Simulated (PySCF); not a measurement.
HCl$_{2}$OTi, doublet, at a GFN2-xTB geometry (such geometries of metal compounds can be far from the true shape) (the multiplicity is a formal guess).

PySCF was given this input:
```python
from pyscf import gto, scf, dft

mol = gto.M(
    atom='''
Ti    0.319692   -0.138951    0.191853
Cl   -1.542571   -1.127166    0.024657
Cl    0.202576    1.709583   -0.828810
O     1.664176   -0.723319    0.998699
H     2.433283   -1.057604    1.460253
''',
    basis='3-21g',
    charge=0,
    spin=1,
    verbose=4,
)

mf = dft.UKS(mol)
mf.xc = 'tpss'
mf.kernel()
```

### Question
Predict the Mulliken (on the basis functions themselves) charges in atom order from TPSS/3-21G in PySCF.

### Answer
Ti1 0.95, Cl2 -0.38, Cl3 -0.38, O4 -0.62, H5 0.42

### Question
Give the number of basis functions at the level TPSS/3-21G.

### Answer
64

### Question
Estimate the <S^2> that TPSS/3-21G returns for this input.

### Answer
0.753

These values belong to the state on which the SCF converged, which isn't shown to be the lowest.
